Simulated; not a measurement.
Values are calculated unless marked as measured or tabulated.
Task: Ionisation of Np3+, [Rn] 5f4, to Np4+, [Rn] 5f3, under several functionals. Dirac Kohn-Sham, spin-unpolarised, spherical densities, finite nucleus; open shells fill j = l - 1/2 first; a radial shooting solver on a logarithmic mesh with Libxc functionals. Known Delta-SCF values: Wu-Cohen GGA 34.341 eV. What does LDA (Slater exchange, Perdew-Wang correlation) give, and what is its highest occupied eigenvalue?

Result: 34.567 eV by Delta-SCF; the 5f5/2 eigenvalue is -27.447 eV. NIST: 33.8 eV (semi-empirical).

Beside tabulated values, note that spin-unpolarised runs miss the spin-polarisation part of the exchange energy of open shells.

Run times: 14 timed runs behind this took 0.25 to 0.26 s of wall time each (median 0.26 s), on one thread of Arm Neoverse N1. The hosts were shared, so the times are rough.
